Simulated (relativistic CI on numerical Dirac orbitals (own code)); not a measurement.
Slater and spin-orbit integrals, Ac LXXXII

Calculated at this level of theory: Dirac-Coulomb-Breit CI, KLI orbitals optimised for each configuration, model QED (radiative potential, 1s self-energy scaled to tabulated hydrogen-like ionisation energies), unscaled Slater integrals (own radial code, finite nucleus).

Slater integrals F^k, G^k are unscaled and averaged over j, outside the closed core 1s2; ζ comes from projecting the Hamiltonian with its Breit term on Σ l·s of the shell.

- 2s2 2p4: F^2(2p,2p) = 1.7325e+06, ζ(2p) = 1.8096e+07 cm⁻¹; <r>(2p) = 0.05326, <r^2>(2p) = 0.003495 (bohr units).
- 2s 2p5: G^1(2s,2p) = 1.9189e+06, ζ(2p) = 1.8074e+07 cm⁻¹; <r>(2s) = 0.05816, <r^2>(2s) = 0.004064, <r>(2p) = 0.0533, <r^2>(2p) = 0.0035 (bohr units).
- 2s2 2p3 3s: F^2(2p,2p) = 1.7404e+06, ζ(2p) = 1.8268e+07, G^1(2p,3s) = 195650 cm⁻¹; <r>(2p) = 0.05303, <r^2>(2p) = 0.003465, <r>(3s) = 0.1394, <r^2>(3s) = 0.02233 (bohr units).

Averages of the first 10 configurations, taken without configuration mixing, which lowers the lowest level and can move excited configurations by several eV; other configurations of the list can lie among them:

```json
{"Configuration": "2s2 2p4", "Parity": "even", "States": "15", "Average energy above the lowest level (eV)": "2254.0"}
{"Configuration": "2s 2p5", "Parity": "odd", "States": "12", "Average energy above the lowest level (eV)": "5072.8"}
{"Configuration": "2p6", "Parity": "even", "States": "1", "Average energy above the lowest level (eV)": "7970.9"}
{"Configuration": "2s2 2p3 3s", "Parity": "odd", "States": "40", "Average energy above the lowest level (eV)": "15858.2"}
{"Configuration": "2p5 3s", "Parity": "odd", "States": "12", "Average energy above the lowest level (eV)": "21496.0"}
{"Configuration": "2s2 2p3 3p", "Parity": "even", "States": "120", "Average energy above the lowest level (eV)": "16675.3"}
{"Configuration": "2p5 3p", "Parity": "even", "States": "36", "Average energy above the lowest level (eV)": "22296.1"}
{"Configuration": "2s2 2p3 3d", "Parity": "odd", "States": "200", "Average energy above the lowest level (eV)": "17288.7"}
{"Configuration": "2p5 3d", "Parity": "odd", "States": "60", "Average energy above the lowest level (eV)": "22910.1"}
{"Configuration": "2s 2p4 3s", "Parity": "even", "States": "60", "Average energy above the lowest level (eV)": "18637.2"}
```

The calculation behind this took 1.5 s of wall time on one thread (processor not recorded).
